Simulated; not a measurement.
The uranium ion U29+, configuration [Kr] 4d10 4f14 5s2 5p1. All-electron calculation, scalar-relativistic Kohn-Sham, LDA (Slater exchange, VWN5 correlation), spin-polarised, spherical densities, finite nucleus; open shells are filled with parallel spins first (spin-orbit coupling, left out, can overturn this in heavy ions); Fermi nuclear charge, rms radius 5.8571 fm. Program: a radial shooting solver on a logarithmic mesh with Libxc functionals.

Normalised radial functions P(r) = r R(r), r in bohr:

| r | 4d up | 5s down |
|---|---|---|
| 0.001054 | 0.0001 | 0.1700 |
| 0.001373 | 0.0001 | 0.1994 |
| 0.001787 | 0.0003 | 0.2308 |
| 0.002327 | 0.0005 | 0.2628 |
| 0.00303 | 0.0011 | 0.2924 |
| 0.003946 | 0.0022 | 0.3151 |
| 0.005138 | 0.0044 | 0.3240 |
| 0.00669 | 0.0087 | 0.3098 |
| 0.008711 | 0.0172 | 0.2618 |
| 0.01134 | 0.0335 | 0.1692 |
| 0.01477 | 0.0639 | 0.0272 |
| 0.01923 | 0.1187 | -0.1553 |
| 0.02504 | 0.2125 | -0.3440 |
| 0.03261 | 0.3622 | -0.4721 |
| 0.04246 | 0.5776 | -0.4493 |
| 0.05529 | 0.8416 | -0.2072 |
| 0.072 | 1.0806 | 0.2177 |
| 0.09375 | 1.1455 | 0.6096 |
| 0.1221 | 0.8497 | 0.6280 |
| 0.159 | 0.1038 | 0.0886 |
| 0.207 | -0.9078 | -0.6884 |
| 0.2695 | -1.7145 | -0.9440 |
| 0.3509 | -1.8776 | -0.2167 |
| 0.457 | -1.3983 | 0.9797 |
| 0.595 | -0.7065 | 1.5847 |
| 0.7748 | -0.2261 | 1.2063 |
| 1.009 | -0.0406 | 0.4943 |
| 1.314 | -0.0035 | 0.1016 |
| 1.711 | -0.0001 | 0.0090 |
| 2.228 | 0.0000 | 0.0003 |

4d up: eigenvalue -1490.3 eV, 1 radial node at r = 0.164 bohr, <r> = 0.352 bohr, 90 % of the charge inside 0.518 bohr. 5s down: eigenvalue -1008.9 eV, 4 radial nodes at r = 0.0154, 0.0634, 0.164, 0.368 bohr, <r> = 0.615 bohr, 90 % of the charge inside 0.858 bohr.

Run time: the calculation behind this took 0.26 s on one thread (processor not recorded).
